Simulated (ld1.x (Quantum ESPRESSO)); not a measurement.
## Plane-wave convergence, TM potential for Cm (Z = 96)

ld1.x (Quantum ESPRESSO) 7.5 input, shortened:

```
&input
   title='Cm', zed=96., rel=1, dft='PZ', iswitch=3,
   config='[Rn] 5f8 6d0 7s2 7p0'
 /
 &inputp
   pseudotype=2, tm=.true., lloc=-1, rcloc=1.90,
   nlcc=.true., new_core_ps=.true., rcore=0.85
 /
4
6S  1  0   2.00   0.00  1.30  1.30  0.0
6P  2  1   6.00   0.00  1.60  1.60  0.0
6D  3  2   0.00   0.00  3.45  3.45  0.0
5F  4  3   8.00   0.00  1.45  1.45  0.0
 &test
   configts(1)='5f8 6s2 6p6 6d0 7s2 7p0'
 /
```

Occupied shells without a wave of their own: 7s. They enter only through the test configuration that unscreens the potential, and ld1.x also counts them in the model core charge.

The pseudo-atom Hamiltonian at the reference potential is diagonalised in spherical Bessel functions j_l(qr) that vanish at 20 bohr, with q² up to the cutoff. All-electron valence levels (Ry): 6s -3.8871, 7s -0.3018, 6p -1.7263, 7p -0.0717, 6d -0.0895, 5f -0.2367.

Task: How do the lowest levels (Ry) of each channel move with the cutoff, and are there ghosts?

Result:

```
cutoff (Ry)     s #1     s #2    s #3     p #1     p #2     d #1     f #1  Σ f·Δε (mRy)
          8  -3.2254  -0.2373  0.0144  -1.6333  -0.0677  -0.0834   0.0995        4698.7
         15  -3.6259  -0.2715  0.0089  -1.6585  -0.0694  -0.0895   0.0995        3678.2
         30  -3.8458  -0.2956  0.0053  -1.7217  -0.0721  -0.0895   0.0994        2810.8
         45  -3.8617  -0.2977  0.0050  -1.7235  -0.0722  -0.0895   0.0994        2762.8
         60  -3.8826  -0.3006  0.0045  -1.7257  -0.0723  -0.0895   0.0987        2696.6
         90  -3.8853  -0.3010  0.0045  -1.7262  -0.0724  -0.0895  -0.1830         434.4
        140  -3.8870  -0.3013  0.0044  -1.7263  -0.0724  -0.0895  -0.2365           1.9
        200  -3.8872  -0.3013  0.0044  -1.7263  -0.0724  -0.0895  -0.2366           0.4
        400  -3.8872  -0.3013  0.0044  -1.7263  -0.0724  -0.0895  -0.2366           0.0
```

Result: no extra level below or beside the all-electron valence levels (s, p, d, f tested); 10 mRy is reached at 140 Ry and 1 mRy at 160 Ry.

ld1.x takes every shell without a wave as core, so the model core holds the 7s electrons as well and exchange and correlation see them twice. This cancels in the reference configuration, but the file is broken for other ones, and its errors say nothing about a proper core correction. Its largest configuration-test error is -404 meV.

Cost: the run behind this took 3.6 s on one thread (processor not recorded).
